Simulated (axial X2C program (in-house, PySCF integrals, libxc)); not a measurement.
Values are calculated unless marked as measured or tabulated.
# LvH⁺: input and output

Program: an axial X2C code built on PySCF integrals.

Input:
```json
{
 "zs": [
  116,
  1
 ],
 "q": 1,
 "bas": [
  "dyall-v2z",
  "dyall-v2z"
 ],
 "levels": [
  "PBE0",
  "HF",
  "B3LYP",
  "LDA"
 ],
 "cc": false,
 "r0": 2.07,
 "npts": 10,
 "nst": 2,
 "ntry": 6,
 "opt": {
  "cfac": 100
 }
}
```
```bash
python so2c_b.py task.json out
```

Keys: zs atomic numbers; q charge; bas basis sets; levels methods; cc coupled cluster on or off; r0 starting distance in Å; npts points on the curve; nst determinants followed; ntry starts of the search; cfac factor on the speed of light (100 gives the non-relativistic limit). HF also brings MP2.

Output of the LDA step, non-relativistic, at R = 1.901 Å for the state M_S = 1, Λ = 0. It starts from PBE0 orbitals of this distance.

```
spin-free X2C-1e  LDA
basis functions 124  fitting functions 863  grid points 5069
iter        total energy     max residual
   1     -44476.466768782     1.14e+00
   2     -44476.476983700     7.72e-03
   3     -44476.476750528     6.82e-03
   4     -44476.477182105     3.42e-03
   5     -44476.477477873     4.10e-04
   6     -44476.477479939     8.09e-05
   7     -44476.477480015     1.25e-05
   8     -44476.477480016     3.28e-06
converged
one-electron -60871.13381311  Coulomb 16983.48596432  exact exchange 0.00000000  xc functional -621.12029744  nuclear repulsion 32.29066621
```
Energies are in hartree; totals compare only within one Hamiltonian and basis. The header names the spin-free X2C Hamiltonian, here with the speed of light scaled.

The calculation behind this (2 atoms in its input) took 1.7 s on one thread of Arm Neoverse N1. The host was shared, so the time is rough.
